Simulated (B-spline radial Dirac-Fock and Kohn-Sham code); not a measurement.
Model: relaxed Dirac-Fock hole states (ΔSCF) with Breit and QED corrections and a finite nucleus. Program: a B-spline atomic structure program. Free neutral atoms.

Task: Order these X-ray lines by photon energy, lowest first.
A. Es Lβ2
B. Md Lβ5
C. Ra Lα1
D. At Lα1
E. Pu Lβ6
F. Tc Kα2

Result: D (11424.8 eV), C (12336.8 eV), E (16489.6 eV), F (18249.0 eV), A (19412.8 eV), B (21210.1 eV).

Values without a named source are computed, but for edge energies of neutral atoms, which are taken from tables.
